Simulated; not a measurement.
System: C6H11, net charge -1, singlet state. It need not be the lowest isomer of its formula. Whether it binds its extra electron was not tested at this geometry. 
Coordinates optimised at B3LYP-D3(BJ)/def2-TZVP:
```
C
H 1 1.1011
H 1 1.1068 2 105.89
C 1 1.4939 2 110.88 3 -119.26
H 4 1.0845 1 118.47 2 -21.04
C 4 1.3889 5 119.53 1 177.21
C 6 1.3912 4 131.07 5 -177.18
H 7 1.0837 6 120.68 4 -173.95
H 7 1.0851 8 116.76 6 -174.48
H 6 1.0944 4 114.37 5 3.07
C 1 1.5442 2 107.71 3 113.59
H 11 1.0929 1 107.96 2 175.74
H 11 1.0956 12 106.47 1 116.39
C 11 1.5286 12 110.09 13 119.13
H 14 1.0944 11 110.67 12 61.57
H 14 1.0952 15 107.66 11 123.26
H 14 1.0962 15 107.12 16 115.54
```
Charge -1, spin multiplicity 1.

Total electronic energies in hartree. Valence correlation only, unless marked. Spin-orbit coupling is left out. No relativistic terms. Basis-set limits of correlation are two-point, X^-3; Hartree-Fock from the larger set. [CCSD(T)-MP2]/basis is that difference in the basis named.

```csv
level,program,energy (Eh)
HF/cc-pVDZ,unnamed code,-233.53190
HF/aug-cc-pVQZ,unnamed code,-233.62606
revPBE/def2-TZVPD,unnamed code,-235.22664
PBE0/STO-3G,unnamed code,-231.97249
PBE0/def2-TZVPD,unnamed code,-235.00270
MP2/STO-3G,unnamed code,-230.90426
"RI-MP2/CBS(aug-cc-pVTZ,aug-cc-pVQZ)",unnamed code,-234.7947
CCSD/STO-3G,unnamed code,-230.99249
"RI-MP2/CBS(aug-cc-pVTZ,aug-cc-pVQZ)+[CCSD(T)-MP2]/aug-cc-pVTZ",unnamed code,-234.8959
```

Totals of different functionals don't rank their quality; only differences between species are comparable.
